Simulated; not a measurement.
Q: Species: Rn58+. Configuration: [Ar] 3d10. Method: Dirac Kohn-Sham, LDA (Slater exchange, Perdew-Zunger correlation), spin-unpolarised, spherical densities, point nucleus; computed with a radial shooting solver on a logarithmic mesh with Libxc functionals. Some entries of the table are withheld. Estimate them.

orbital,occ.,eigenvalue (hartree),<1/r> (bohr^-1),<r^2> (bohr^2)
1s1/2,2,-3744.795,109.4,0.0003151
2s1/2,2,-783.9427,27.35,0.004672
2p1/2,2,-759.8220,(1),0.003259
2p3/2,4,-658.1730,(2),0.004419
3s1/2,2,(3),10.23,0.02909
3p1/2,2,-269.7327,10.13,0.02617
3p3/2,4,-245.5675,8.525,0.03170
3d3/2,4,-229.0526,8.405,0.02370
3d5/2,6,-223.8873,8.059,0.02516
4s1/2,0,-140.5341,(4),0.1096
4p1/2,0,-135.9631,4.996,0.1063
4p3/2,0,-127.3252,4.425,0.1216
4d3/2,0,(5),(6),0.1113
4d5/2,0,(7),(8),0.1154
4f5/2,0,-111.3636,3.995,(9)
4f7/2,0,-110.7577,3.950,(10)

A: 
(1) 2p1/2 <1/r> (bohr^-1): 27.27
(2) 2p3/2 <1/r> (bohr^-1): 21.14
(3) 3s1/2 eigenvalue (hartree): -280.2982
(4) 4s1/2 <1/r> (bohr^-1): 5.066
(5) 4d3/2 eigenvalue (hartree): -120.4969
(6) 4d3/2 <1/r> (bohr^-1): 4.319
(7) 4d5/2 eigenvalue (hartree): -118.6200
(8) 4d5/2 <1/r> (bohr^-1): 4.196
(9) 4f5/2 <r^2> (bohr^2): 0.09101
(10) 4f7/2 <r^2> (bohr^2): 0.09256

Time and hardware: the run behind this took 0.13 s (wall time) on one thread (processor not recorded).
